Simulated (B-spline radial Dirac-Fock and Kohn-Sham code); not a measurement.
The computed values come from a B-spline atomic structure program: Dirac-Fock ΔSCF + Breit + QED. Free atoms and ions in their tabulated ground configurations, energies from the vacuum level.

Question: Order these levels by binding energy, lowest first.
A. Ir⁴⁺ 2p3/2
B. Sb³⁺ 2s
C. Er⁵⁺ 2s
D. I⁴⁺ 2s
E. Ho⁷⁺ 2s
F. Ac⁴⁺ 3s

Answer: B (4746.0 eV), F (5054.1 eV), D (5252.1 eV), E (9520.9 eV), C (9837.7 eV), A (11277.5 eV).
